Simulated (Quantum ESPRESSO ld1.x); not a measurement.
One sound ld1.x (Quantum ESPRESSO 7.5) input for the thorium ion Th2+ gives E = -26529.25 hartree in 33 iterations:

```
 &input
    zed=90.0,
    iswitch=1,
    rel=2,
    dft='PBESOL',
    config='[Rn] 5f1 6d1',
    verbosity='high',
    lsmall=.true.,
    prefix='ld1',
    max_out_wfc=37,
    file_charge='ld1.rho',
 /
```

Changed or added lines, one case at a time, and what came of them:

- lsd=1: refused. The program stops in ld1_readin with "local spin density and spin-orbit not allowed": spin polarisation goes with rel = 0 or 1 alone.
- config='[Pd] 5f1 6d1': refused. The program stops in el_config with "wrong core: Pd": the cores known are He, Ne, Ar, Kr, Xe, Hg and Rn.
- config='[Rn] 5f1 6d1 8s1': refused. The program stops in el_config with "wrong main quantum number": the config string takes n from 1 to 7 alone.
- relpert=.true.: refused. The program stops in ld1_readin with "perturbative SO-splitting for AE calculations with rel=0 only": the perturbative correction needs rel = 0.
- config='[Rn] 5f1 6d1 7d-1': harmless. A negative occupation marks a state as unused; the result equals that of the sound run.
- lsd=2: refused. The program stops in ld1_readin with "lsd not correct": lsd takes 0 or 1.
- beta=0.95: harmless. The Broyden-type mixing copes: 12 iterations against 33, same energy.
